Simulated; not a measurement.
One geometry of B7C2⁻, several levels of theory.

```yaml
crystal:
  periodic: [false, false, false]
  atoms:
    - {symbol: B, position_ang: [-2.004981, -1.167788, -0.044823]}
    - {symbol: B, position_ang: [-0.849698, -2.159149, -0.023964]}
    - {symbol: B, position_ang: [-0.016071, 2.190110, 0.005370]}
    - {symbol: B, position_ang: [-1.950842, 0.384485, -0.039557]}
    - {symbol: B, position_ang: [0.676095, -1.870306, 0.008845]}
    - {symbol: B, position_ang: [1.458158, 1.699487, 0.035133]}
    - {symbol: B, position_ang: [2.166727, 0.316456, 0.046452]}
    - {symbol: C, position_ang: [1.798756, -1.017187, 0.034959]}
    - {symbol: C, position_ang: [-1.278144, 1.623894, -0.022415]}
basis:
  gaussian: {orbitals: def2-SVPD, initial_orbitals: start.molden}
total_charge: -1
correlation: {method: ccsd_t}
scf: {omitted_lower_state_checks: [starts]}
output: {orbitals: {seedname: orbitals}}
```

The file start.molden holds the orbitals of an earlier run on this structure, at another level or in another basis.

```sh
$ dft run in.yaml --threads 4 --pin off --events-out ev --progress --plain --max-ram 4787MiB
```

Output, abridged:

```
Functional definition: HF
1797 factors; integrals over basis functions are off by at most 8.0e-4 eV
mean field evaluation 1: about -6745.9196 eV, gradient 2.2e1 eV
mean field evaluation 2: about -6747.0461 eV, gradient 9.5e-1 eV
mean field evaluation 4: about -6747.9025 eV, gradient 3.2e-1 eV
mean field evaluation 8: about -6747.9044 eV, gradient 1.5e-5 eV
mean field evaluation 16: about -6741.7435 eV, gradient 2.0e1 eV
mean field evaluation 32: about -6743.3085 eV, gradient 4.4e-1 eV
mean field evaluation 64: about -6745.4033 eV, gradient 9.2e-4 eV
mean field evaluation 96: about -6743.3868 eV, gradient 1.2e0 eV
mean field evaluation 128: about -6741.6437 eV, gradient 1.5e0 eV
mean field -6747.90444414 eV, -247.9809144283 hartree, gradient 2.5e-6 eV, S^2 0.000000; 2 other end points of the search recorded, 0 dependent functions left out; unrestricted orbitals would lower it
mean field evaluation 160: about -6748.6398 eV, gradient 1.1e0 eV
mean field evaluation 192: about -6748.0315 eV, gradient 8.5e-1 eV
mean field evaluation 224: about -6748.6880 eV, gradient 3.3e0 eV
mean field evaluation 256: about -6749.0539 eV, gradient 3.2e-2 eV
determinant -6747.90444414 eV, -247.9809144283 hartree, with singles and doubles -6772.12615204 eV, -248.8710457756 hartree
determinant -6745.40329907 eV, -247.8889990423 hartree, with singles and doubles -6768.52970286 eV, -248.7388787058 hartree
determinant -6744.83256676 eV, -247.8680250168 hartree, with singles and doubles -6768.07575749 eV, -248.7221965211 hartree
unrestricted determinant -6749.05407698 eV, -248.0231626558 hartree, S^2 2.3083
9 core orbitals not correlated: weight in the atoms' cores, before any rotation towards them, 1.000 or more for the frozen orbitals, at most 0.000 for the correlated occupied ones
reference -6747.90444414 eV, -247.9809144283 hartree; 15, 15 occupied and 156, 156 virtual orbitals, 1797 factors
second order -24.57177481 eV of doubles, -0.00000000 eV of singles
cycle   1  -24.11636257 eV  change   -3.8e-1 eV  update   3.4e-2
cycle   2  -24.16546923 eV  change   -4.9e-2 eV  update   1.2e-2
cycle   3  -24.15787330 eV  change    7.6e-3 eV  update   9.4e-3
cycle   4  -24.16153832 eV  change   -3.7e-3 eV  update   5.4e-3
cycle   5  -24.16682517 eV  change   -5.3e-3 eV  update   4.6e-3
cycle   6  -24.16702364 eV  change   -2.0e-4 eV  update   2.0e-3
cycle   7  -24.16815648 eV  change   -1.1e-3 eV  update   5.8e-4
cycle   8  -24.16835017 eV  change   -1.9e-4 eV  update   3.3e-4
cycle   9  -24.16817097 eV  change    1.8e-4 eV  update   1.4e-4
cycle  10  -24.16823935 eV  change   -6.8e-5 eV  update   8.1e-5
cycle  11  -24.16816703 eV  change    7.2e-5 eV  update   3.3e-5
cycle  12  -24.16817839 eV  change   -1.1e-5 eV  update   1.8e-5
perturbative correction -2.28574161 eV, -0.0839994547 hartree
Total energy: -6774.35836414 eV, -248.9530780570 hartree
Checks for a lower state left out: starts
```

Run time 69 s (4 threads of Arm Neoverse V2 on a shared host), peak host memory 2.2 GiB.

First input, but with `gaussian: {orbitals: def2-TZVPD, initial_orbitals: start.molden}`, `hamiltonian: {xc: r2scan, dispersion: d4}` and without the key `correlation` (abridged; 8 s):

```
Functional definition: r2SCAN
mean field -6798.86634436 eV, -249.8537297180 hartree, gradient 3.7e-5 eV, S^2 0.000000
Total energy: -6798.98244346 eV, -249.8579962812 hartree
Checks for a lower state left out: starts
```

The first input with `gaussian: {orbitals: def2-TZVPD, initial_orbitals: start.molden}`, `hamiltonian: {xc: pbe, dispersion: d4}`, `output: {forces: true, orbitals: {seedname: orbitals}}` and without the key `correlation` (abridged; 4.7 s):

```
Functional definition: PBE
mean field -6793.27164644 eV, -249.6481283617 hartree, gradient 2.0e-5 eV, S^2 0.000000
Total energy: -6793.72724221 eV, -249.6648711975 hartree
Atom 0 force     0.066208     0.093466     0.001116 eV/Å
Atom 1 force     0.082263     0.079486     0.002472 eV/Å
Atom 2 force     0.351936    -0.009822     0.007639 eV/Å
Atom 3 force    -0.046049    -0.124268    -0.001482 eV/Å
Atom 4 force    -0.116516    -0.064680    -0.002455 eV/Å
Atom 5 force    -0.048977    -0.057068    -0.001173 eV/Å
Atom 6 force    -0.062902     0.347548    -0.000685 eV/Å
Atom 7 force    -0.059131    -0.178711    -0.001868 eV/Å
Atom 8 force    -0.166831    -0.085952    -0.003564 eV/Å
Dipole moment:     0.159438     0.185693     0.003842 e Å
Checks for a lower state left out: starts
```

As the first input, with `gaussian: {orbitals: def2-TZVPD, initial_orbitals: start.molden}`, `hamiltonian: {xc: hf}` and without the key `correlation` (abridged; 19 s):

```
Functional definition: HF
mean field -6755.19102930 eV, -248.2486914939 hartree, gradient 2.7e-5 eV, S^2 0.000000
Total energy: -6755.19102930 eV, -248.2486914939 hartree
Checks for a lower state left out: starts
```

The first input with `gaussian: {orbitals: def2-TZVPD, initial_orbitals: start.molden}`, `hamiltonian: {xc: {name: PBE-QIDH}}` and without the key `correlation`, `output` (abridged; 23 s):

```
Functional definition: PBE-QIDH
mean field -6780.61149376 eV, -249.1828763320 hartree, gradient 2.8e-6 eV, S^2 0.000000
9 core orbitals not correlated: weight in the atoms' cores, before any rotation towards them, 1.000 or more for the frozen orbitals, at most 0.000 for the correlated occupied ones
second order -33.06033119 eV of doubles, -0.00000000 eV of singles
Total energy: -6791.63161977 eV, -249.5878584933 hartree
Checks for a lower state left out: starts
```

The first input with `gaussian: {orbitals: STO-3G}`, `hamiltonian: {xc: hf}` and without the key `correlation` (abridged; 0.35 s):

```
Functional definition: HF
mean field evaluation 16: about -6660.5878 eV, gradient 2.0e-2 eV
a density is far from that of the atoms, so the factors are made again for it
mean field evaluation 32: about -6660.5887 eV, gradient 4.2e-4 eV
mean field -6660.58866026 eV, -244.7721185556 hartree, gradient 6.8e-6 eV, S^2 0.000000
Total energy: -6660.58866026 eV, -244.7721185556 hartree
Checks for a lower state left out: starts
```

As the first input, with `gaussian: {orbitals: def2-TZVPD, initial_orbitals: start.molden}`, `correlation: {method: mp2}` (abridged; 48 s):

```
Functional definition: HF
mean field -6755.19110621 eV, -248.2486943202 hartree, gradient 2.6e-6 eV, S^2 0.000000; unrestricted orbitals would lower it
mean field evaluation 16: about -6756.1797 eV, gradient 1.3e0 eV
mean field evaluation 32: about -6756.3659 eV, gradient 2.3e-4 eV
unrestricted determinant -6756.36594182 eV, -248.2918687325 hartree, S^2 2.3531
9 core orbitals not correlated: weight in the atoms' cores, before any rotation towards them, 1.000 or more for the frozen orbitals, at most 0.000 for the correlated occupied ones
second order -27.87705262 eV of doubles, -0.00000000 eV of singles
Total energy: -6783.06815883 eV, -249.2731571082 hartree
Checks for a lower state left out: starts
```

Geometry: B3LYP-D4/def2-SVPD.

Correlated methods freeze 9 core orbitals. At CCSD(T)/def2-SVPD T1 of the charge -1 singlet is large (up to 0.036), so the single-reference result is doubtful. At CCSD(T)/def2-SVPD, HF/def2-TZVPD, MP2/def2-TZVPD the restricted singlet (for correlated methods, its reference) is unstable: a solution with broken spin symmetry lies lower. The restricted singlet is unstable towards broken spin symmetry in Hartree–Fock (as tested in another run); at r2SCAN-D4/def2-TZVPD, PBE-D4/def2-TZVPD, PBE-QIDH/def2-TZVPD, HF/STO-3G this wasn't settled. At HF/STO-3G the highest occupied level of the charge -1 singlet lies above zero (up to 1.70 eV). In Hartree–Fock with STO-3G the lack of diffuse functions raises the level. Another isomer (singlet) lies 3.52 eV lower at PBE0-D4/def2-TZVPD; other spin states weren't run for this one.
